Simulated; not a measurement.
Reactions of CH$_{4}$BI (`BCI`).

Isolated molecules relaxed with PBE0-D4/def2-TZVP; ΔE leaves out vibrations. CCSD(T)/CBS is the MP2 limit (def2-TZVPP, def2-QZVPP) plus CCSD(T) − MP2 in def2-TZVPP, frozen cores. This one scheme is used for every species. Functionals use def2-TZVPP. B3LYP here is the variant with VWN-RPA as its local correlation; programs differ in this. Elements past krypton have def2 core potentials. For I, Te outer-core shells are correlated without core-valence functions, which leaves a few kJ/mol of doubt a bond. One conformer a species, not always the lowest. Close contacts that the SMILES don't draw, and that count in the energies: I···B 2.50 Å in `BCI`; H···Al 1.99 Å in `B[NH][AlH][Cl]`.

| reaction | CCSD(T)/CBS(def2) (kcal/mol) |
| --- | --- |
| `BCI` + `CC(O)F` → `BOC(C)F` + `CI` | ? |
| `BCI` + `CC(C)N` → `BNC(C)C` + `CI` | -29.3 |
| `BCI` + CH₃OH → `COCI` + BH₃ | 24.6 |
| `BCI` + `C=N` → `BCN=C` + HI | ? |
| `BCI` + `[SiH3]N[SiH3]` → `BN([SiH3])[SiH3]` + `CI` | -22.3 |
| `BCI` + `CCO[SiH3]` → `BC(C)O[SiH3]` + `CI` | 10.5 |
| `BCI` + `[NH2][AlH][Cl]` → `B[NH][AlH][Cl]` + `CI` | -21.2 |
| `BCI` + `N[SiH2][TeH]` → `B[Te][SiH2]N` + `CI` | -10.0 |

(1) Fill in the missing values. (Best estimate.)

Largest T1 diagnostic: 0.014, for `B[Te][SiH2]N`.

Answers

(1) The calculation gave: `BCI` + `CC(O)F` → `BOC(C)F` + `CI`: -24.7 kcal/mol; `BCI` + `C=N` → `BCN=C` + HI: +11.1 kcal/mol.

Wall times of runs on species here (2 to 15 atoms): PBE0-D4/def2-TZVPP single point (20 runs), 0.35 to 10 s each; PBE0-D4/def2-TZVP vibrational analysis (19 runs), 3.5 s to 4 min each. They ran on 2 to 4 threads of various Arm Neoverse and Intel Xeon processors (where recorded). Some hosts were shared, and the program was a development build.
